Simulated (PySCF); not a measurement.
Rows and methods have been separated. Pair them.

Compound: Ga(TeMe2)Cl3, C₂H₆Cl₃GaTe.
Z-matrix (Å and degrees, PBE0-D3(BJ)/def2-SVP geometry), rows numbered from 1:
```
Ga
Te  1  2.7063
C   2  2.1427  1   94.94
C   2  2.1432  1   90.52  3   -95.84
H   3  1.0980  2  107.35  1   -37.74
H   3  1.0967  2  109.29  1  -159.55
H   3  1.0977  2  107.22  1    80.71
H   4  1.0978  2  107.37  1    49.29
H   4  1.0963  2  109.74  1   171.44
H   4  1.0978  2  106.36  1   -68.20
Cl  1  2.1565  2  106.54  3   -78.40
Cl  1  2.1673  2  100.05  3   158.72
Cl  1  2.1815  2  100.18  3    41.90
```

The closed-shell ground state was solved 3 times with PySCF (density fitting, gas phase), always in the pcSseg-1 (pcSseg-2 on Ga, def2-TZVP on Te) basis (249 functions), with these functionals: B3LYP, PBE and PBE0. Atoms past krypton carry effective core potentials; spin–orbit coupling is left out.

```json
{"row": "P", "total energy (Eh)": "-3652.5138", "HOMO (eV)": "-6.74", "LUMO (eV)": "-2.41", "dipole (D)": "6.80"}
{"row": "Q", "total energy (Eh)": "-3652.6836", "HOMO (eV)": "-7.89", "LUMO (eV)": "-1.60", "dipole (D)": "7.01"}
{"row": "R", "total energy (Eh)": "-3653.6703", "HOMO (eV)": "-7.65", "LUMO (eV)": "-1.81", "dipole (D)": "6.93"}
```

Task: Which functional belongs to which row?

Result: P = PBE, Q = PBE0, R = B3LYP. By rising HOMO–LUMO gap: PBE (GGA) 4.33 eV; B3LYP (global hybrid, 20 % exact exchange) 5.84 eV; PBE0 (global hybrid, 25 % exact exchange) 6.29 eV. Total energies of different functionals aren't bounds to one another; each is stationary for its own functional.

Timing: 3 timed runs behind this (inputs of 13 atoms) needed 69 s to 1.7 min of wall time each, on one thread of Intel Xeon Platinum 8259CL. The hosts were shared with other jobs.
